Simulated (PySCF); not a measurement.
ClK, charge +1, doublet, at a GFN2-xTB geometry (such geometries of metal compounds can be far from the true shape) (a state made from the parent by changing its charge; the spin is typed, not shown lowest), atoms displaced at random by about 0.02 Å a coordinate.

PySCF was given this input:
```python
from pyscf import gto, scf, dft
from pyscf.geomopt import geometric_solver

mol = gto.Mole()
mol.atom = '''
    K    -0.00775211   -0.02064618   -1.54381620
    Cl    0.02265056   -0.02326401    1.72247301
'''
mol.basis = 'def2-svp'
mol.charge = 1
mol.spin = 1
mol.verbose = 3
mol.build()

def method(m):
    mf = dft.UKS(m)
    mf.xc = 'pbe'
    return mf

conv, mol_eq = geometric_solver.kernel(method(mol), maxsteps=100)
print('optimisation converged:', conv)
print(mol_eq.tostring(format='xyz'))
mf = method(mol_eq)
mf.kernel()
```

Q: What does this run give for the number of basis functions, HOMO energy, <S^2>, Mulliken (on the basis functions themselves) charges in atom order, nuclear repulsion energy, total energy at the end of the optimisation?

A: 
```
Property                                                                       Result
------------------------------------------------------------------  -----------------
number of basis functions                                                          42
HOMO energy                                                                 -12.26 eV
<S^2>                                                                           0.752
Mulliken (on the basis functions themselves) charges in atom order  K1 0.90, Cl2 0.10
nuclear repulsion energy                                                   52.0759 Eh
total energy at the end of the optimisation                             -1059.2587 Eh
```

These values belong to the state on which the SCF converged, which isn't shown to be the lowest.
